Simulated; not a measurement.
`CB[SiH2][SiH2]F` + `C=COCC` → `CBOCC` + `C=C[SiH2][SiH2]F`  (formal exchange of groups at a B–Si bond)

Program: an electronic-structure code. Geometries: PBE0-D4/def2-TZVP. ΔE: electronic, gas phase. CCSD(T)/CBS adds triple-zeta CCSD(T) − MP2 to the extrapolated MP2 energy (def2 sets, frozen cores). DFT in def2-TZVPP. B3LYP here is the variant with VWN-RPA as its local correlation; programs differ in this. Each species was taken in one conformer, which may not be the lowest.

CCSD(T)/CBS gives -205.7 kJ/mol.

Problem. Another level gave -206.1 kJ/mol. Which?
A. r2SCAN0-D4/def2-TZVPP
B. B3LYP-D4/def2-TZVPP
C. B2PLYP/def2-TZVPP
D. PBE-D4/def2-TZVPP

Solution. C. B2PLYP -206.1, B3LYP-D4 -200.2, r2SCAN0-D4 -195.6, PBE-D4 -182.7 kJ/mol.

Problem. What do rigid-rotor, harmonic-oscillator terms from PBE0-D4/def2-TZVP frequencies (298.15 K, 1 bar) make of the CCSD(T)/CBS value? (An estimate is asked.)

Solution. The calculation gave: ΔZPE = +2.4 kJ/mol, ΔH = -203.5 kJ/mol, ΔS = -2 J/(mol·K), ΔG = -203.0 kJ/mol. Modes under 50 cm⁻¹ make the entropy rough.

Largest T1 diagnostic among the species: 0.013.

From r2SCAN to r2SCAN0 (25 % exact exchange), in def2-TZVPP and without D4, ΔE moves by −4.6 kJ/mol. Leaving LDA and LC-ωPBE aside and taking each functional with its dispersion term where it has one, the values, not all of them listed here, spread over 25.4 kJ/mol, from BHLYP-D4 to revPBE-D4. LDA lies +4.0 kJ/mol from PBE without D4.

CCSD(T)/CBS has its own doubt, a few kJ/mol and more with outer-core shells, so smaller differences from it don't rank the levels.

Wall-clock times of runs on species here (12 to 14 atoms): revPBE-D4/def2-TZVPP single point (4 runs), 2.2 to 3.6 s each; PBE0-D4/def2-TZVPP single point (4 runs), 2.7 to 4.7 s each; r2SCAN0-D4/def2-TZVPP single point (4 runs), 4.8 to 7.5 s each; CCSD(T)/def2-TZVPP single point (4 runs), 3.4 to 6.3 min each. They ran on 4 threads of Arm Neoverse V1 or Arm Neoverse V2 (where recorded). Some hosts were shared with other jobs. The program was a development build.
